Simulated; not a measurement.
Reactions of C₂H₇FSi₂ (`C=C[SiH2][SiH2]F`).

Isolated molecules relaxed with PBE0-D4/def2-TZVP; ΔE leaves out vibrations. CCSD(T)/CBS is the MP2 limit (def2-TZVPP, def2-QZVPP) plus CCSD(T) − MP2 in def2-TZVPP, frozen cores. This one scheme is used for every species. Functionals use def2-TZVPP. Each species was taken in one conformer, which may not be the lowest.

```tsv
reaction	MP2/CBS(def2) (kJ/mol)	CCSD/CBS(def2) (kJ/mol)	B2PLYP (kJ/mol)	CCSD(T)/CBS(def2) (kJ/mol)
`C=C[SiH2][SiH2]F` + HCl → `F[SiH2][SiH2]Cl` + ethylene	-93	-93	-93	-90
`C=C[SiH2][SiH2]F` → `F[C@H]1C[Si@H]1[SiH3]`	248	252	247	247
`C=C[SiH2][SiH2]F` + `CB(O)S` → `F[SiH2][SiH3]` + `C=COB(C)S`	70	65	58	65
`C=C[SiH2][SiH2]F` + HCl → `C=C[SiH2][SiH2]Cl` + H–F	19	27	33	24
`C=C[SiH2][SiH2]F` + H–F → `F[SiH2][SiH2]F` + ethylene	-112	-119	-125	-115
`C=C[SiH2][SiH2]F` → `CC1(F)[SiH2][SiH2]1`	267	272	268	265
`C=C[SiH2][SiH2]F` + `F[SiH](F)S` → `F[SiH2]S[SiH](F)F` + `C=C[SiH3]`	-88	-78	-77	-78
`C=C[SiH2][SiH2]F` + H₂S → `C=C[SiH2]S` + `F[SiH3]`	-81	-70	-71	-70
`C=C[SiH2][SiH2]F` + NH₃ → `N[SiH2][SiH2]F` + ethylene	-37	-40	-41	-37
`C=C[SiH2][SiH2]F` + NH₃ → `C=C[SiH2]N` + `F[SiH3]`	-63	-57	-59	-55
```

Largest T1 diagnostic: 0.013, for `CC1(F)[SiH2][SiH2]1`.

Wall-clock times of runs on species here (2 to 13 atoms): PBE0-D4/def2-TZVPP single point (21 runs), 0.15 to 6.5 s each; PBE0-D4/def2-TZVP vibrational analysis (16 runs), 1.2 s to 5.3 min each. They ran on 2 to 4 threads of various AMD EPYC, Arm Neoverse and Intel Xeon processors (where recorded). Some hosts were shared, and the program was a development build.
